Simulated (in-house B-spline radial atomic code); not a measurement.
The americium ion Am³⁺: [Kr] 4d10 4f14 5s2 (5p1/2)2 (5p3/2)3 5d10 5f6 6s2 6p6 7s1 (with a hole in an inner shell)

Level of theory: Dirac-Kohn-Sham PBE, spherical fractional occupations, Fermi nucleus of rms radius 5.9048 fm; calculated with a radial B-spline atomic code at the basis-set limit.

Z_r = [3n² - l(l+1)]/(2<r>); Z_e = n√(-2ε); the last column is Slater's effective charge. Values are occupation-weighted means over j. An effective charge above Z reflects the relativistic contraction of the inner shells.

```json
{"shell": "1s", "electrons": "2", "ε (eV)": "-125120", "<r> (bohr)": "0.01302", "Z_r": "115.22", "Z_e": "95.90", "Slater": "94.70"}
{"shell": "2s", "electrons": "2", "ε (eV)": "-23692", "<r> (bohr)": "0.05379", "Z_r": "111.53", "Z_e": "83.46", "Slater": "90.85"}
{"shell": "2p", "electrons": "6", "ε (eV)": "-19905", "<r> (bohr)": "0.05043", "Z_r": "99.15", "Z_e": "76.50", "Slater": "90.85"}
{"shell": "3s", "electrons": "2", "ε (eV)": "-6073", "<r> (bohr)": "0.1402", "Z_r": "96.27", "Z_e": "63.38", "Slater": "83.75"}
{"shell": "3p", "electrons": "6", "ε (eV)": "-5010", "<r> (bohr)": "0.1441", "Z_r": "86.72", "Z_e": "57.57", "Slater": "83.75"}
{"shell": "3d", "electrons": "10", "ε (eV)": "-3951.9", "<r> (bohr)": "0.1329", "Z_r": "79.02", "Z_e": "51.13", "Slater": "73.85"}
{"shell": "4s", "electrons": "2", "ε (eV)": "-1606.2", "<r> (bohr)": "0.3038", "Z_r": "78.99", "Z_e": "43.46", "Slater": "67.25"}
{"shell": "4p", "electrons": "6", "ε (eV)": "-1253.5", "<r> (bohr)": "0.3262", "Z_r": "70.50", "Z_e": "38.39", "Slater": "67.25"}
{"shell": "4d", "electrons": "10", "ε (eV)": "-862.15", "<r> (bohr)": "0.3406", "Z_r": "61.66", "Z_e": "31.84", "Slater": "55.85"}
{"shell": "4f", "electrons": "14", "ε (eV)": "-480.44", "<r> (bohr)": "0.3341", "Z_r": "53.88", "Z_e": "23.77", "Slater": "44.45"}
{"shell": "5s", "electrons": "2", "ε (eV)": "-390.9", "<r> (bohr)": "0.6253", "Z_r": "59.97", "Z_e": "26.80", "Slater": "37.70"}
{"shell": "5p", "electrons": "5", "ε (eV)": "-282.25", "<r> (bohr)": "0.6938", "Z_r": "52.61", "Z_e": "22.77", "Slater": "37.70"}
{"shell": "5d", "electrons": "10", "ε (eV)": "-148.9", "<r> (bohr)": "0.8163", "Z_r": "42.26", "Z_e": "16.54", "Slater": "24.85"}
{"shell": "6s", "electrons": "2", "ε (eV)": "-83.531", "<r> (bohr)": "1.347", "Z_r": "40.09", "Z_e": "14.87", "Slater": "13.00"}
{"shell": "6p", "electrons": "6", "ε (eV)": "-54.668", "<r> (bohr)": "1.623", "Z_r": "32.66", "Z_e": "12.03", "Slater": "13.00"}
{"shell": "5f", "electrons": "6", "ε (eV)": "-36.875", "<r> (bohr)": "1.171", "Z_r": "26.91", "Z_e": "8.23", "Slater": "16.25"}
{"shell": "7s", "electrons": "1", "ε (eV)": "-24.883", "<r> (bohr)": "3.039", "Z_r": "24.19", "Z_e": "9.47", "Slater": "5.20"}
```

The least bound orbital is 7s1/2 at -24.88 eV, and it is also the most diffuse (<r> = 3.039 bohr). The part-filled 5p shell lies below the filled 6p shell in orbital energy.

For the 1s electron the small component carries 13.7 % of the norm, the zero-frequency Breit interaction raises the level by 572.3 eV, self-energy by 399.8 eV, and vacuum polarisation lowers it by 104.5 eV.

Timing: the calculation behind this took 1.6 s on one thread (processor not recorded).
